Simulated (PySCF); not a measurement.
Two species compared at the same levels of theory.

First species: C5H10ClNSi.
SMILES with atom numbers: `[CH3:1][CH2:2][Si@@H:3]([C:4]#[N:5])[CH2:6][CH2:7][Cl:8]` (hydrogens: H9, H10, H11 on C1; H12, H13 on C2; H14 on Si3; H15, H16 on C6; H17, H18 on C7)

Structure used (GFN2-xTB), in Å, numbered top down from 1:
```
atom  x, y, z in Å
C1    -2.405   -0.053    0.534
C2    -1.716   -0.403   -0.784
Si3    0.103    0.156   -0.878
C4     0.151    1.953   -0.349
N5     0.182    3.045   -0.002
C6     1.179   -0.756    0.414
C7     2.563   -0.156    0.564
Cl8    3.424   -0.165   -0.997
H9    -1.925   -0.555    1.371
H10   -3.450   -0.358    0.512
H11   -2.369    1.020    0.713
H12   -1.778   -1.481   -0.945
H13   -2.267    0.061   -1.602
H14    0.631    0.075   -2.240
H15    1.273   -1.807    0.137
H16    0.702   -0.729    1.396
H17    2.513    0.885    0.883
H18    3.181   -0.724    1.261
```

Second species: C5H10ClNSi.
SMILES: `[H]/N=C(/CC)C(=C)[SiH2]Cl`

Levels: PBE0/pcSseg-1 for dipole moment, HOMO energy, LUMO energy and HOMO–LUMO gap; GFN2-xTB for rotational constant A and rotational constant C. Geometries: GFN2-xTB. Each structure is a single optimised conformer of the isolated species, non-relativistic unless stated; the electronic structure was computed with PySCF and density fitting.

Dipoles, sizes and rotational constants follow the conformer. The torsions of the flexible species, by atom-mapped SMILES:
- `[CH3:1][CH2:2][Si@@H:3]([C:4]#[N:5])[CH2:6][CH2:7][Cl:8]`: C1–C2–Si3–C4 -49°, C2–Si3–C6–C7 -169°, Si3–C6–C7–Cl8 -58°
- `[H]/[N:6]=[C:5](\[C:2](=[CH2:1])[SiH2:3][Cl:4])[CH2:7][CH3:8]`: C1–C2–Si3–Cl4 -4°, C1–C2–C5–N6 -118°, C2–C5–C7–C8 63°

(1) Which has the higher dipole moment?

(2) Which has the higher rotational constant C?

(3) Which of the two has the higher rotational constant A, and by how much?

(4) Which has the higher HOMO–LUMO gap?

(5) Which has the higher HOMO energy?

(6) Which has the higher LUMO energy?

Answers

(1) The first: 4.34 D against 1.17 D, a difference of 3.17 D.

(2) The second: 0.717 GHz against 0.673 GHz, a difference of 0.044 GHz.

(3) The second: 2.538 GHz against 2.099 GHz, a difference of 0.439 GHz.

(4) The first: 8.31 eV against 6.33 eV, a difference of 1.98 eV.

(5) The second: -7.42 eV against -8.59 eV, a difference of 1.17 eV.

(6) The first: -0.28 eV against -1.09 eV, a difference of 0.81 eV.

On the first: The dipole matches unit charges of opposite sign 0.90 Å apart (1 e·Å = 4.8032 D).

On the second: The dipole equals about 3.9 × 10⁻³⁰ C·m (1 D = 3.33564 × 10⁻³⁰ C·m). A dipole of 1.17 D is allowed in C1, and pure rotational transitions are dipole-allowed.

Cost: of two timed runs behind this (PBE0/pcSseg-1 NMR shielding; inputs of 18 atoms), the shorter took 63 s of wall time and the longer 67 s, on one thread of Arm Neoverse N1. The hosts were shared, so the times are rough.
